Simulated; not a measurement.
Reaction (ligand exchange at a Ga–C bond): `[SH][GaH][CH2][SbH2]` + `O[SiH3]` → `[SiH3][O][GaH][SH]` + `[CH3][SbH2]`

Computed with an electronic-structure code on PBE0-D4/def2-TZVP structures; ΔE is electronic, products minus reactants. CCSD(T)/CBS adds triple-zeta CCSD(T) − MP2 to the extrapolated MP2 energy (def2 sets, frozen cores). DFT in def2-TZVPP. HSE06 is defined as in plane-wave codes. Elements past krypton have def2 core potentials. For Ga, Sb outer-core shells are correlated without core-valence functions, which leaves a few kJ/mol of doubt a bond. Scalar relativity is left out up to krypton. One conformer a species, not always the lowest.

```csv
species,HSE06-D4 energy (Eh)
`[SH][GaH][CH2][SbH2]`,-2604.62194
`O[SiH3]`,-366.98078
`[SiH3][O][GaH][SH]`,-2690.31482
`[CH3][SbH2]`,-281.31316
```

Problem. Work out ΔE.

Solution. ΔE = (-2690.31482) + (-281.31316) − (-2604.62194) − (-366.98078) = -0.02526 Eh = -66.3 kJ/mol. CCSD(T)/CBS gives -66.2 kJ/mol.

Largest T1 diagnostic among the species: 0.014.

At CCSD(T), def2-SVP lies −22.4 kJ/mol from the extrapolated value and def2-TZVPP −5.8 kJ/mol. Leaving LDA and LC-ωPBE aside and taking each functional with its dispersion term where it has one, the values, not all of them listed here, spread over 15.8 kJ/mol, from CAM-B3LYP-D4 to PBE-D4. LDA lies +5.1 kJ/mol from PBE without D4. In def2-TZVPP, CCSD(T) changes the Hartree–Fock value by +23.1 kJ/mol (the triples alone add +2.8 kJ/mol) and MP2 changes it by +26.9 kJ/mol.

Wall times of runs on species here (6 to 10 atoms): HSE06-D4/def2-TZVPP single point, 2 s on 2 threads; PBE0-D4/def2-TZVP vibrational analysis (4 runs), 22 s to 4.4 min each on 2 to 4 threads, plus one NVIDIA H100 GPU for one of the runs. They ran on AMD EPYC 7R13 or Arm Neoverse V1 (where recorded). Some hosts and some GPUs were shared, and the program was a development build.
